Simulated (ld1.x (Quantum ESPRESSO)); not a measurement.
Building the TM potential for Np (Z = 93) (PBE, fully relativistic).

ld1.x (Quantum ESPRESSO) 7.5 was run on this input:

```
&input
   title='Np', zed=93., rel=2, dft='PBE', iswitch=3,
   config='[Rn] 5f4 6d1 7s1 7p1', rel_dist='average',
   nld=7, rlderiv=3.90, eminld=-4.0, emaxld=5.0, deld=0.02
 /
 &inputp
   pseudotype=2, tm=.true., lloc=1,
   nlcc=.false.,
   file_pseudopw='Np.UPF', file_wfcaegen='ae.wfc', file_wfcncgen='nc.wfc', file_beta='beta', file_chi='chi'
 /
4
7S  1  0   1.00   0.00  3.60  3.60  0.0
6D  3  2   1.00   0.00  3.30  3.30  0.0
5F  4  3   4.00   0.00  1.35  1.35  0.0
6P  2  1   6.00   0.00  1.90  1.90  0.0
 &test
   configts(1)='5f4 6p6 6d1 7s1 7p1'
 /
```

Command:

```bash
ld1.x < Np.in > Np.out
```

Output (shortened: banner, matrices, multipoles, cross overlaps and the repeated all-electron block are left out):

```
[... start of the log left out ...]
     Wfc 6D LC norm =  0.99993845 SC norm =  0.00005977 missing  0.00000178

     Wfc 5F LC norm =  0.99967206 SC norm =  0.00032793 missing  0.00000000

     Wfc 5F LC norm =  0.99968854 SC norm =  0.00031134 missing  0.00000011

      Wfc   7S  rcut= 3.642  Using Troullier-Martins method

      Wfc   6D  rcut= 3.295  Using Troullier-Martins method

      Wfc   6D  rcut= 3.295  Using Troullier-Martins method

      Wfc   5F  rcut= 1.340  Using Troullier-Martins method

      Wfc   5F  rcut= 1.340  Using Troullier-Martins method

       Warning: n=3, l=1 expected 1 nodes, found 0
       Setting wfc to zero for this iteration
       (This warning will only be printed once per wavefunction)

     ------------------- End of pseudopotential generation -------------------

 classical turning point too close to mesh           7           1           1
 classical turning point too close to mesh           7           1          -2
     Computing logarithmic derivative in   3.90075

       Warning: n=1, l=0 expected 0 nodes, found 1
       Setting wfc to zero for this iteration
       (This warning will only be printed once per wavefunction)

 %%%%%%%%%%%%%%%%%%%%%%%%%%%%%%%%%%%%%%%%%%%%%%%%%%%%%%%%%%%%%%%%%%%%%%%%%%%%%%
     Error in routine run_pseudo (1):
     Errors in PS-KS equation
 %%%%%%%%%%%%%%%%%%%%%%%%%%%%%%%%%%%%%%%%%%%%%%%%%%%%%%%%%%%%%%%%%%%%%%%%%%%%%%

     stopping ...
```

The run stopped because the pseudo-atom solver did not find the valence states with the expected number of nodes, which is the usual sign of a ghost state.

The run took about 1.2 s on one core of a shared server CPU.
